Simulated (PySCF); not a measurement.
CCl₃ (SMILES Cl[C-](Cl)Cl), charge -1, singlet, at a GFN2-xTB geometry; B3LYP/6-31G*, IEF-PCM(water) (PySCF).

The PySCF input:
```python
from pyscf import gto, scf, dft, solvent

mol = gto.M(
    atom='''
C    -0.01109338   -0.01005188    0.65819826
Cl    0.00076126    1.66832402   -0.05198398
Cl    1.44532711   -0.83228868   -0.06582593
Cl   -1.44217306   -0.83248762   -0.11449536
''',
    basis='6-31g*',
    charge=-1,
    verbose=4,
)

mf = dft.RKS(mol)
mf.xc = 'b3lyp'
mf = mf.PCM()
mf.with_solvent.method = 'IEF-PCM'
mf.with_solvent.eps = 78.3553
mf.kernel()
mf.analyze()
```

It wrote (shortened):

```
PySCF version 2.14.0

[INPUT] verbose = 4
[INPUT] num. atoms = 4
[INPUT] num. electrons = 58
[INPUT] charge = -1
[INPUT] spin (= nelec alpha-beta = 2S) = 0
[INPUT] symmetry False subgroup None
[INPUT] Mole.unit = angstrom
[INPUT] Symbol           X                Y                Z      unit          X                Y                Z       unit  Magmom
[...]
nuclear repulsion = 247.718362727455
number of shells = 30
number of NR pGTOs = 180
number of NR cGTOs = 68
basis = 6-31g*
ecp = {}

******** <class 'pyscf.solvent._attach_solvent.PCMRKS'> ********
method = PCMRKS
initial guess = minao
damping factor = 0
level_shift factor = 0
DIIS = <class 'pyscf.scf.diis.CDIIS'>
diis_start_cycle = 1
diis_space = 8
diis_damp = 0
SCF conv_tol = 1e-09
SCF conv_tol_grad = None
SCF max_cycles = 50
direct_scf = True
direct_scf_tol = 1e-13
XC library pyscf.dft.libxc version 7.1.2
    S. Lehtola, C. Steigemann, M. J. T. Oliveira, and M. A. L. Marques,  SoftwareX 7, 1–5 (2018)
XC functionals = b3lyp
    P. J. Stephens, F. J. Devlin, C. F. Chabalowski, and M. J. Frisch,  J. Phys. Chem. 98, 11623 (1994)
radial grids:
    Treutler-Ahlrichs [JCP 102, 346 (1995); DOI:10.1063/1.469408] (M4) radial grids

becke partition: Becke, JCP 88, 2547 (1988); DOI:10.1063/1.454033
pruning grids: <function nwchem_prune>
grids dens level: 3
symmetrized grids: False
atomic radii adjust function: <function treutler_atomic_radii_adjust>
small_rho_cutoff = 0
******** <class 'pyscf.solvent.pcm.PCM'> (In testing) ********

WARN: PCM is an experimental feature. It is still in testing.
Features and APIs may be changed in the future.

lebedev_order = 29 (302 grids per sphere)
eps = 78.3553
frozen = False
Set gradient conv threshold to 3.16228e-05
Initial guess from minao.
tot grids = 70760
PCM E_diel = -9.35064041710096e-05
Solvent Energy = -9.35064041710096e-05
init E= -1418.85776366497
[...]
PCM E_diel = -0.0854331402318934
Solvent Energy = -0.0854331402318934
cycle= 1 E= -1418.70550361852  delta_E= 0.152  |g|= 0.405  |ddm|= 2.38
[...]
PCM E_diel = -0.0978873542398085
Solvent Energy = -0.0978873542398085
cycle= 2 E= -1418.66765113835  delta_E= 0.0379  |g|= 0.58  |ddm|= 1.24
[...]
PCM E_diel = -0.0868178680756708
Solvent Energy = -0.0868178680756708
cycle= 3 E= -1418.75340896316  delta_E= -0.0858  |g|= 0.0887  |ddm|= 0.668
[...]
PCM E_diel = -0.0884279498430252
Solvent Energy = -0.0884279498430252
cycle= 4 E= -1418.75569392421  delta_E= -0.00228  |g|= 0.0181  |ddm|= 0.152
[...]
PCM E_diel = -0.0881959345659187
Solvent Energy = -0.0881959345659187
cycle= 5 E= -1418.75578387503  delta_E= -9e-05  |g|= 0.00378  |ddm|= 0.0247
[...]
PCM E_diel = -0.0882152982040082
Solvent Energy = -0.0882152982040082
cycle= 6 E= -1418.75578841391  delta_E= -4.54e-06  |g|= 0.000783  |ddm|= 0.00797
[...]
PCM E_diel = -0.0882167085418337
Solvent Energy = -0.0882167085418337
cycle= 7 E= -1418.75578875716  delta_E= -3.43e-07  |g|= 0.000137  |ddm|= 0.00372
[...]
PCM E_diel = -0.0882179564162643
Solvent Energy = -0.0882179564162643
cycle= 8 E= -1418.75578877245  delta_E= -1.53e-08  |g|= 3.18e-05  |ddm|= 0.00102
[...]
PCM E_diel = -0.0882182615488259
Solvent Energy = -0.0882182615488259
cycle= 9 E= -1418.75578877282  delta_E= -3.74e-10  |g|= 3.75e-06  |ddm|= 0.000106
[...]
PCM E_diel = -0.0882181705054268
Solvent Energy = -0.0882181705054268
Extra cycle  E= -1418.75578877283  delta_E= -5.68e-12  |g|= 4.02e-06  |ddm|= 1.09e-05
converged SCF energy = -1418.75578877283
**** SCF Summaries ****
Total Energy =                       -1418.755788772830101
Nuclear Repulsion Energy =             247.718362727454803
One-electron Energy =                -2464.175803276170882
Two-electron Energy =                  797.789869946391264
Two-electron Coulomb Energy =          888.271547685915152
DFT Exchange-Correlation Energy =      -90.481677739523931
HOMO-LUMO gap [eV] =                     4.817015874185644
**** MO energy ****
[...]
 ** Mulliken pop on meta-lowdin orthogonal AOs  **
 ** Mulliken pop  **
 ** Mulliken atomic charges  **
charge of    0C =     -0.37137
charge of    1Cl =     -0.20957
charge of    2Cl =     -0.20953
charge of    3Cl =     -0.20953

WARN: System has nonzero charge -1; the dipole moment is origin-dependent.
Location of origin: [0. 0. 0.]

Dipole moment(X, Y, Z, Debye):  0.02436,  0.02160, -1.44585
```
